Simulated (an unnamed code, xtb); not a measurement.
One start, two levels: HfF2Cl2, start shape: square pyramidal with the centre at the apex.

```xyz
5

Hf     0.3630     0.5111     0.6547
Cl    -0.1530     1.6390    -1.9583
Cl    -2.5039     0.1621     0.4985
F      0.1626    -1.7746     1.4314
F      2.1315    -0.5377    -0.6262
```
Charge 0, spin multiplicity 1.

With GFN2-xTB in xtb 6.7.1 the first stationary point (first-order saddle, 63i cm⁻¹; Cs, four-coordinate with largest angles of 159° and 159°, trans Cl/F, Cl/F, probably held by the symmetry of the start) lies 69.0 kcal/mol below the start; after following the imaginary mode down by a further 15.6 kcal/mol, the intended bonds are there, in a shape that is four-coordinate with largest angles of 158° and 102°, trans Cl/Cl; point group C2v.

Problem. What does PBE0/def2-TZVP with def2 ECPs, restricted (unnamed code) give from the same start?

Solution. The same connectivity: the first stationary point (first-order saddle, 150i cm⁻¹; C2v, square planar, trans Cl/F, Cl/F, probably held by the symmetry of the start) lies 167.0 kcal/mol below the start; after following the imaginary mode down by a further 50.6 kcal/mol, the intended bonds are there, in a shape that is tetrahedral; point group C2v.
Bonds (Å): Hf1–Cl2 2.332, Hf1–Cl3 2.332, Hf1–F4 1.886, Hf1–F5 1.886; angles (°): Cl2–Hf1–Cl3 110.9, Cl2–Hf1–F4 109.4, Cl2–Hf1–F5 109.4, Cl3–Hf1–F4 109.4, Cl3–Hf1–F5 109.4, F4–Hf1–F5 108.1. Spin–orbit coupling is left out, which matters for heavy atoms. Bonds are judged by distance (1.2 times the sum of covalent radii, 1.32 for bridging hydrogen, 1.5 where pieces are held stiffly; atoms across a flat four-ring of two O, N, S or halogen bridges, and doubly bridged s-block atoms, are not joined).
